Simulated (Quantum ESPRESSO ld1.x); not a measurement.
Species: Es III. Configuration: [Hg] 5f11 6p5 6d1 (not the ground configuration).

All-electron calculation, Dirac Kohn-Sham, HCTH/120, spin-unpolarised, spherical densities, point nucleus; open shells fill j = l - 1/2 first. Program: ld1.x of Quantum ESPRESSO 7.5.

Energy parts (eV):
part                    energy
total                  -925825
kinetic                1191294
electron-nucleus      -2441968
Hartree                 340321
exchange-correlation    -15471

Orbitals (lengths in bohr, moments of r in powers of bohr; r(max) is where P^2 peaks):
1s1/2: occ. 2; eigenvalue (eV) -138955; r(max) 0.007036; <r> 0.01217; <r^4> 1.304e-07; small-component weight 1.52e-01
2s1/2: occ. 2; eigenvalue (eV) -26732.4; r(max) 0.04316; <r> 0.05021; <r^4> 0.00001700; small-component weight 3.64e-02
2p1/2: occ. 2; eigenvalue (eV) -25826.1; r(max) 0.03012; <r> 0.04023; <r^4> 9.512e-06; small-component weight 3.65e-02
2p3/2: occ. 4; eigenvalue (eV) -20270.8; r(max) 0.04002; <r> 0.05148; <r^4> 0.00002058; small-component weight 2.98e-02
3s1/2: occ. 2; eigenvalue (eV) -6917.20; r(max) 0.1224; <r> 0.1313; <r^4> 0.0006042; small-component weight 1.26e-02
3p1/2: occ. 2; eigenvalue (eV) -6507.75; r(max) 0.1128; <r> 0.1228; <r^4> 0.0005059; small-component weight 1.26e-02
3p3/2: occ. 4; eigenvalue (eV) -5202.23; r(max) 0.1323; <r> 0.1429; <r^4> 0.0008856; small-component weight 1.06e-02
3d3/2: occ. 4; eigenvalue (eV) -4578.96; r(max) 0.1011; <r> 0.1227; <r^4> 0.0005487; small-component weight 1.05e-02
3d5/2: occ. 6; eigenvalue (eV) -4326.16; r(max) 0.1061; <r> 0.1284; <r^4> 0.0006405; small-component weight 1.00e-02
4s1/2: occ. 2; eigenvalue (eV) -1847.74; r(max) 0.2715; <r> 0.2834; <r^4> 0.01181; small-component weight 4.72e-03
4p1/2: occ. 2; eigenvalue (eV) -1659.85; r(max) 0.2669; <r> 0.2806; <r^4> 0.01181; small-component weight 4.61e-03
4p3/2: occ. 4; eigenvalue (eV) -1306.45; r(max) 0.3038; <r> 0.3191; <r^4> 0.01943; small-component weight 3.85e-03
4d3/2: occ. 4; eigenvalue (eV) -1015.33; r(max) 0.2904; <r> 0.3129; <r^4> 0.01947; small-component weight 3.64e-03
4d5/2: occ. 6; eigenvalue (eV) -952.227; r(max) 0.3006; <r> 0.3240; <r^4> 0.02221; small-component weight 3.46e-03
4f5/2: occ. 6; eigenvalue (eV) -567.904; r(max) 0.2510; <r> 0.3070; <r^4> 0.02088; small-component weight 3.12e-03
4f7/2: occ. 8; eigenvalue (eV) -550.453; r(max) 0.2554; <r> 0.3123; <r^4> 0.02222; small-component weight 3.05e-03
5s1/2: occ. 2; eigenvalue (eV) -435.436; r(max) 0.5532; <r> 0.5773; <r^4> 0.1944; small-component weight 1.63e-03
5p1/2: occ. 2; eigenvalue (eV) -358.594; r(max) 0.5651; <r> 0.5955; <r^4> 0.2258; small-component weight 1.52e-03
5p3/2: occ. 4; eigenvalue (eV) -267.698; r(max) 0.6391; <r> 0.6769; <r^4> 0.3772; small-component weight 1.24e-03
5d3/2: occ. 4; eigenvalue (eV) -156.658; r(max) 0.6775; <r> 0.7415; <r^4> 0.5864; small-component weight 1.02e-03
5d5/2: occ. 6; eigenvalue (eV) -143.188; r(max) 0.7008; <r> 0.7694; <r^4> 0.6820; small-component weight 9.56e-04
6s1/2: occ. 2; eigenvalue (eV) -75.0735; r(max) 1.162; <r> 1.272; <r^4> 4.707; small-component weight 3.95e-04
6p1/2: occ. 2; eigenvalue (eV) -52.2703; r(max) 1.259; <r> 1.414; <r^4> 7.544; small-component weight 3.16e-04
6p3/2: occ. 3; eigenvalue (eV) -37.9780; r(max) 1.472; <r> 1.675; <r^4> 15.09; small-component weight 2.22e-04
5f5/2: occ. 6; eigenvalue (eV) -22.6856; r(max) 0.8365; <r> 1.104; <r^4> 4.783; small-component weight 5.04e-04
5f7/2: occ. 5; eigenvalue (eV) -20.8353; r(max) 0.8542; <r> 1.141; <r^4> 5.674; small-component weight 4.77e-04
6d3/2: occ. 1; eigenvalue (eV) -14.8202; r(max) 2.002; <r> 2.515; <r^4> 91.43; small-component weight 9.26e-05
6d5/2: occ. 0; eigenvalue (eV) -13.9581; r(max) 2.113; <r> 2.654; <r^4> 112.1; small-component weight 8.21e-05

The highest occupied level is 6d3/2 at -14.820 eV. Summed over all electrons, <r^2> = 55.97 bohr^2, which gives a Langevin (diamagnetic) susceptibility term of -44.3 x 10^-6 cm^3/mol.

The run behind this needed 1.6 s of wall time on one thread (processor not recorded).
